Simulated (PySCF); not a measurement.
These compounds are isomers of formula C$_{5}$H$_{13}$NOSi$_{2}$.

A. SMILES C=NC1(OC[SiH3])C[SiH2]C1
B. `C[SiH2]NC(=O)C/C=C\[SiH3]`
C. `C(C(=C)[SiH2]N)(=O)CC[SiH3]`

Spectrum 1. 13C{1H} NMR (computed): δ 177.9 (C), 160.0 (CH), 124.2 (CH), 49.6 (CH2), -4.2 (CH3).

Spectrum 2. 13C{1H} NMR (computed): δ 217.5 (C), 158.4 (C), 146.2 (CH2), 36.8 (CH2), 5.4 (CH2).

Spectrum 3. 13C{1H} NMR (computed): δ 150.4 (CH2), 94.7 (C), 52.0 (CH2), 29.1 (CH2).

PySCF 2.14.0 with density-fitted response routines calculation with GIAO PBE0/pcSseg-1 shieldings and coordinates at the GFN2-xTB level; one conformer, no relativistic terms, equivalent nuclei averaged, in vacuum.

References, each an isolated molecule treated in the same way: 13C against TMS. Acid and N–H amide carbonyl carbons lie up to 10 ppm further downfield in solution (hydrogen bonding). Shifts are as computed. Against solution values, carbons near 30 ppm lie about +3 ppm off and those near 130 ppm about +5 ppm. Of 1309 compounds with measured shifts, 239 miss one by over three times the rms of a fit or turn the order of signals round; such compounds aren't used in these exercises.

Q: Match each spectrum to its structure.

A: 1–B, 2–C, 3–A.

- Spectrum 1 (B): 5 13C signals; δC 177.9 is an amide carbonyl carbon; δC 160.0 is an alkene CH.
- Spectrum 2 (C): 5 13C signals; δC 217.5 is a ketone carbonyl carbon; δC 158.4 is an α carbon of a C=C–C=O unit.
- Spectrum 3 (A): 4 13C signals; δC 94.7 is a fully substituted sp3 carbon bonded to N and O; δC 52.0 is an sp3 CH2 bonded to O and Si.

Run times: 3 timed runs behind this (PBE0/pcSseg-1 NMR shielding; inputs of 22 atoms) needed 59 s to 2 min of wall time each, on one thread of Arm Neoverse N1 or Arm Neoverse V1. The hosts were shared with other jobs, which can slow a run.
